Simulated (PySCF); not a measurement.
F2Sb (SMILES [F][Sb][F]), doublet, at a GFN2-xTB geometry (the spin is typed, not shown lowest) (core potentials on Sb); CASSCF(7,5)/def2-SVP (PySCF).

A correct input:

The PySCF input:
```python
from pyscf import gto, scf, mcscf
import numpy

mol = gto.Mole()
mol.atom = '''
    Sb    0.27893342    0.18514503    0.16032854
    F    -0.96515807    0.53547496   -1.37420559
    F    -0.61546463   -1.58463011    0.46567719
'''
mol.basis = 'def2-svp'
mol.ecp = {'Sb': 'def2-svp'}
mol.spin = 1
mol.verbose = 4
mol.build()

mf = scf.ROHF(mol)
mf.kernel()
mc = mcscf.CASSCF(mf, 5, 7)
mc.fix_spin_(ss=0.75)
mc.kernel()
occ = numpy.linalg.eigvalsh(mc.fcisolver.make_rdm1(mc.ci, mc.ncas, mc.nelecas))[::-1]
ss = mc.fcisolver.spin_square(mc.ci, mc.ncas, mc.nelecas)[0]
print('natural occupations', occ.round(4), ' <S^2>', round(ss, 4))
```

It converges to -438.01009 Eh.

Edit:
```diff
 mf.kernel()
-mc = mcscf.CASSCF(mf, 5, 7)
+mc = mcscf.CASSCF(mf, 7, 5)
 mc.fix_spin_(ss=0.75)
```

Problem. What does the program do after this edit?

Solution. The numbers of orbitals and electrons are swapped; PySCF takes orbitals first. The run ends without an error, but with the wrong result: -438.03055 Eh against -438.01009 Eh for the correct input (-12.84 kcal/mol).

Edit:
```diff
 mf.kernel()
-mc = mcscf.CASSCF(mf, 5, 7)
+mc = mcscf.CASSCF(mf, 55, 7)
 mc.fix_spin_(ss=0.75)
```

Problem. What happens when this is run?

Solution. The active space reaches past the basis. The run stops with an error: `AssertionError`.
